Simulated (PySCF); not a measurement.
# Th(66+) (thorium, charge +66) across methods

[Ar] 3d6, high-spin 5D determinant. Calculation: PySCF 2.14, in an even-tempered Gaussian basis (17 s from 20 bohr⁻², ratio 2.5; 13 p from 26 bohr⁻², ratio 2.5; 7 d from 26 bohr⁻², ratio 2.5; 4 f from 99 bohr⁻², ratio 2.7; 3 g from 150 bohr⁻², ratio 2.7); scalar relativity by spin-free X2C-1e.

| method | E (hartree) | mean ε 3p β (eV) | mean ε 3d α (eV) | mean ε 3d β (eV) | Σ⟨r²⟩ (bohr²) | ⟨S²⟩ |
| --- | --- | --- | --- | --- | --- | --- |
| r2SCAN | -22039.58 | -8414.1 | -7663.1 | -7628.2 | 0.3577 | 6.000 |
| UHF | -22036.31617 | -8489.4 | -7748.9 | -7704.4 | 0.3576 | 6.000 |
| PBE | -22039.70 | -8405.6 | -7654.0 | -7621.5 | 0.3578 | 6.000 |
| LDA | -22023.68 | -8403.1 | -7652.7 | -7617.3 | 0.3580 | 6.000 |
| BLYP | -22041.28 | -8405.5 | -7654.0 | -7622.1 | 0.3578 | 6.000 |
| TPSS | -22039.60 | -8407.7 | -7653.8 | -7622.7 | 0.3578 | 6.000 |
| PBE0 | -22039.17 | -8427.2 | -7678.2 | -7642.7 | 0.3578 | 6.000 |

Spin-orbit coupling is strong in this species (close to jj coupling), so the high-spin LS determinant is a model state, not a physical level.
